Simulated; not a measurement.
Results of a calculation; reference values are marked as such.
Lr+, 102 electrons, occupied as [Rn] 5f11 6d3 7p2 (not the ground configuration).

Level of theory: Dirac Kohn-Sham, BLYP, spin-unpolarised, spherical densities, finite nucleus; open shells fill j = l - 1/2 first; Fermi nuclear charge, rms radius 5.95 fm (estimated from 0.836 A^(1/3) + 0.57 fm) (a radial shooting solver on a logarithmic mesh with Libxc functionals).

Energy parts (eV):
total: -1026571.77
kinetic: 1351181.68
electron-nucleus: -2735082.66
Hartree: 373504.49
exchange-correlation: -16175.28

Orbitals (lengths in bohr, moments of r in powers of bohr; <r^-3> diverges for s and p1/2; r(90%) holds 90 % of the orbital's charge):
| orbital | occ. | eigenvalue (eV) | <r^2> | <r^-3> | r(90%) |
|---|---|---|---|---|---|
| 1s1/2 | 2 | -153290.2 | 0.0001871 | - | 0.0215 |
| 2s1/2 | 2 | -29969.56 | 0.002700 | - | 0.0752 |
| 2p1/2 | 2 | -29072.97 | 0.001800 | - | 0.0643 |
| 2p3/2 | 4 | -22241.74 | 0.002952 | 53710 | 0.0801 |
| 3s1/2 | 2 | -7848.267 | 0.01760 | - | 0.183 |
| 3p1/2 | 2 | -7424.078 | 0.01557 | - | 0.175 |
| 3p3/2 | 4 | -5804.484 | 0.02156 | 14020 | 0.204 |
| 3d3/2 | 4 | -5137.893 | 0.01594 | 2523 | 0.181 |
| 3d5/2 | 6 | -4834.363 | 0.01750 | 1801 | 0.189 |
| 4s1/2 | 2 | -2145.949 | 0.07984 | - | 0.381 |
| 4p1/2 | 2 | -1945.430 | 0.07834 | - | 0.380 |
| 4p3/2 | 4 | -1499.858 | 0.1035 | 3936 | 0.435 |
| 4d3/2 | 4 | -1184.399 | 0.1000 | 681.5 | 0.435 |
| 4d5/2 | 6 | -1106.768 | 0.1075 | 470.9 | 0.451 |
| 4f5/2 | 6 | -691.2023 | 0.09566 | 123.9 | 0.440 |
| 4f7/2 | 8 | -669.2525 | 0.09907 | 114.0 | 0.447 |
| 5s1/2 | 2 | -523.9376 | 0.3206 | - | 0.754 |
| 5p1/2 | 2 | -439.0998 | 0.3387 | - | 0.779 |
| 5p3/2 | 4 | -320.0172 | 0.4465 | 1046 | 0.895 |
| 5d3/2 | 4 | -195.6468 | 0.5273 | 158.2 | 0.987 |
| 5d5/2 | 6 | -178.0185 | 0.5694 | 107.2 | 1.03 |
| 6s1/2 | 2 | -92.0339 | 1.458 | - | 1.62 |
| 6p1/2 | 2 | -64.7964 | 1.748 | - | 1.79 |
| 6p3/2 | 4 | -43.6104 | 2.496 | 174.1 | 2.14 |
| 5f5/2 | 6 | -37.9519 | 0.9818 | 17.63 | 1.41 |
| 5f7/2 | 5 | -34.9606 | 1.035 | 15.84 | 1.45 |
| 6d3/2 | 3 | -14.0945 | 5.111 | 14.05 | 3.18 |
| 6d5/2 | 0 | -12.5925 | 5.790 | 8.894 | 3.40 |
| 7p1/2 | 2 | -9.1751 | 13.70 | - | 5.08 |
| 7p3/2 | 0 | -7.0273 | 19.57 | 17.87 | 6.06 |

The highest occupied level is 7p1/2 at -9.175 eV. The configuration is held as typed, so some empty levels lie below it. The electron density at the nucleus is 1.575e+07 e/bohr^3. Summed over all electrons, <r^2> = 82.30 bohr^2, which gives a Langevin (diamagnetic) susceptibility term of -65.2 x 10^-6 cm^3/mol.

The run behind this took 0.21 s of wall time on one thread (processor not recorded).
